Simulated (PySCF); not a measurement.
C$_{2}$H$_{6}$ClSi, charge +1, singlet, at a GFN2-xTB geometry (a state made from the parent by changing its charge). Base run: MP2/STO-3G run with PySCF.

Input for PySCF:
```python
from pyscf import gto, scf, mp

mol = gto.M(
    atom='''
C    -1.44691649   -1.38485072    0.44240738
Si    0.04137962   -0.28869987    0.10930196
C     1.77817706   -0.92630856    0.43259904
Cl   -0.21902998    1.52814197   -0.57855555
H    -1.38433811   -1.87347015    1.41570989
H    -1.52919804   -2.18252101   -0.29754036
H    -2.38007361   -0.81884293    0.41370956
H     2.53630916   -0.27119096   -0.00102202
H     1.98501940   -0.99768171    1.50156720
H     1.92891287   -1.92595283    0.02275415
''',
    basis='sto-3g',
    charge=1,
    verbose=4,
)

mf = scf.RHF(mol)
mf.kernel()

pt = mp.MP2(mf, frozen=12)
pt.kernel()
print('E(MP2) = %.10f' % pt.e_tot)
```

Each row names what was changed in the base input (with any setting that the change needs).

| change | basis functions | E (Eh) | MP2 correlation (Eh) | SCF-reference HOMO (eV) | SCF-reference HOMO-LUMO gap (eV) |
|---|---|---|---|---|---|
| base | 34 | -818.50073 | -0.14866 | -16.75 | 14.02 |
| basis = 3-21G | 56 | -823.54108 | -0.27169 | -17.82 | 12.74 |
| basis = pcseg-0 | 56 | -826.51778 | -0.27620 | -18.03 | 12.72 |
| basis = def2-SV(P) | ? | ? | ? | ? | 13.28 |
| basis = 6-31+G* | 92 | -827.87511 | -0.45859 | -17.78 | 13.14 |
| basis = 6-31G** | 94 | ? | ? | -17.77 | ? |
| basis = def2-SVP | 94 | -827.66206 | -0.49951 | -17.82 | 13.28 |
| basis = cc-pVDZ | 94 | -827.96365 | -0.50114 | -17.71 | 13.21 |
| basis = pcseg-1 | 94 | -827.86559 | -0.49225 | -17.83 | 13.15 |
| basis = cc-pV(D+d)Z | 104 | -827.97700 | -0.50453 | -17.75 | 13.27 |
| basis = 6-311G** | 124 | -828.00532 | -0.52029 | -17.77 | 13.13 |
| basis = def2-SVPD | ? | ? | ? | -17.78 | ? |
| basis = 6-311++G** | ? | ? | ? | -17.75 | 13.14 |

Task: What belongs in the gaps?

Result: 
- basis = def2-SV(P), basis functions: 76
- basis = def2-SV(P), E (Eh): -827.60230
- basis = def2-SV(P), MP2 correlation (Eh): -0.46003
- basis = def2-SV(P), SCF-reference HOMO (eV): -17.87
- basis = 6-31G**, E (Eh): -827.91631
- basis = 6-31G**, MP2 correlation (Eh): -0.48975
- basis = 6-31G**, SCF-reference HOMO-LUMO gap (eV): 13.16
- basis = def2-SVPD, basis functions: 139
- basis = def2-SVPD, E (Eh): -827.70004
- basis = def2-SVPD, MP2 correlation (Eh): -0.52536
- basis = def2-SVPD, SCF-reference HOMO-LUMO gap (eV): 13.32
- basis = 6-311++G**, basis functions: 146
- basis = 6-311++G**, E (Eh): -828.01046
- basis = 6-311++G**, MP2 correlation (Eh): -0.52186

Totals compare only among sets that treat the same electrons; sets with core potentials leave the core out.
